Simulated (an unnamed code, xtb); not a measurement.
One start, two levels: [NbF4]+ (intended: SMILES [F][Nb+]([F])([F])[F]), every atom displaced at random, sigma 0.10 A.

```xyz
5

Nb    -0.0596    -0.0926    -0.0563
F     -1.1225     0.3616    -1.2788
F      1.4331     1.2587    -0.1472
F      0.5028    -1.6105    -0.1561
F     -0.7537     0.0827     1.6383
```
Charge +1, spin multiplicity 1.

With GFN2-xTB as run in xtb 6.7.1 the first stationary point (minimum) lies 16.0 kcal/mol below the start; the intended bonds are there; point group Td.

Q: What does PBE0/def2-TZVP with def2 ECPs, restricted (unnamed code) give from the same start?

A: The same connectivity: the first stationary point (minimum) lies 40.0 kcal/mol below the start; the intended bonds are there; point group Td.
Bonds (Å): Nb1–F2 1.784, Nb1–F3 1.784, Nb1–F4 1.784, Nb1–F5 1.784; angles (°): F2–Nb1–F3 109.5, F2–Nb1–F4 109.5, F2–Nb1–F5 109.5, F3–Nb1–F4 109.5, F3–Nb1–F5 109.5, F4–Nb1–F5 109.5.  Bonds are judged by distance (1.2 times the sum of covalent radii, 1.32 for bridging hydrogen, 1.5 where pieces are held stiffly; atoms across a flat four-ring of two O, N, S or halogen bridges, and doubly bridged s-block atoms, are not joined).
